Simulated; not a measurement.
Calculated with an electronic-structure code (gas phase, PBE0-D4/def2-TZVP geometries, no zero-point term in ΔE). CCSD(T)/CBS is the MP2 limit (def2-TZVPP, def2-QZVPP) plus CCSD(T) − MP2 in def2-TZVPP, frozen cores. This one scheme is used for every species. Functionals use def2-TZVPP. B3LYP here is the variant with VWN-RPA as its local correlation; programs differ in this. HSE06 is defined as in plane-wave codes. Each species was taken in one conformer, which may not be the lowest.

Reaction (formal exchange of groups at a B–Si bond): `[SiH3]BS` + `[CH3][AlH][Cl]` → `[CH3][Al]([Cl])[BH]S` + SiH₄

```
             level  ΔE (kJ/mol)  difference from CCSD(T)/CBS
       LDA (SPW92)          8.0                          5.0
            PBE-D4          5.4                          2.4
         revPBE-D4          5.8                          2.8
           BLYP-D4          4.5                          1.5
         r2SCAN-D4          6.6                          3.6
            B97M-V         20.2                         17.2
           PBE0-D4          5.5                          2.5
          B3LYP-D4          4.7                          1.7
        r2SCANh-D4          6.5                          3.5
        r2SCAN0-D4          6.5                          3.5
          HSE06-D4          5.5                          2.5
          BHLYP-D4          4.6                          1.6
      CAM-B3LYP-D4          5.5                          2.5
           ωB97X-V          6.0                          3.0
           ωB97M-V          4.9                          1.9
            B2PLYP          5.1                          2.1
          PBE-QIDH          5.6                          2.6
            revPBE          7.1                          4.1
              BLYP          6.5                          3.5
            r2SCAN          7.3                          4.3
             B3LYP          6.7                          3.7
           r2SCANh          7.4                          4.4
           r2SCAN0          7.4                          4.4
             HSE06          7.0                          4.0
         CAM-B3LYP          7.2                          4.2
           LC-ωPBE          8.2                          5.2
RPA@PBE/def2-TZVPP          0.0                         -3.0
       HF/def2-SVP          6.3                          3.3
      MP2/def2-SVP          5.6                          2.6
     CCSD/def2-SVP          4.5                          1.5
  CCSD(T)/def2-SVP          3.9                          0.9
     HF/def2-TZVPP          6.8                          3.8
    MP2/def2-TZVPP          2.9                         -0.1
CCSD(T)/def2-TZVPP          2.2                         -0.8
     HF/def2-QZVPP          6.9                          3.9
    MP2/def2-QZVPP          3.5                          0.5
SCS-MP2/def2-QZVPP          3.4                          0.4
      HF/CBS(def2)          7.0                          4.0
     MP2/CBS(def2)          3.8                          0.8
    CCSD/CBS(def2)          4.1                          1.1
       CCSD(T)/CBS          3.0                            0
```

Largest T1 diagnostic among the species: 0.015.

In def2-TZVPP, CCSD(T) changes the Hartree–Fock value by −4.7 kJ/mol (the triples alone add −1.1 kJ/mol) and MP2 changes it by −3.9 kJ/mol. Leaving LDA and LC-ωPBE aside and taking each functional with its dispersion term where it has one, the values spread over 15.7 kJ/mol, from BLYP-D4 to B97M-V.

CCSD(T)/CBS has its own doubt, a few kJ/mol and more with outer-core shells, so smaller differences from it don't rank the levels.

Wall-clock times of runs on species here (5 to 10 atoms): CCSD(T)/def2-SVP single point (4 runs), 0.15 to 6.5 s each on 2 to 4 threads; PBE0-D4/def2-TZVPP single point (4 runs), 0.45 to 6.5 s each on 2 to 4 threads; LC-wPBE/def2-TZVPP single point (2 runs), 2.5 to 4.8 s each on 2 to 4 threads; r2SCAN0-D4/def2-TZVPP single point (4 runs), 1.1 to 11 s each on 2 to 4 threads; CCSD(T)/def2-QZVPP single point, 12 s on 2 threads; PBE0-D4/def2-TZVP vibrational analysis (4 runs), 9 s to 4.2 min each on 2 to 4 threads. They ran on Arm Neoverse N1 or Arm Neoverse V1 (where recorded). Some hosts were shared, and the program was a development build.
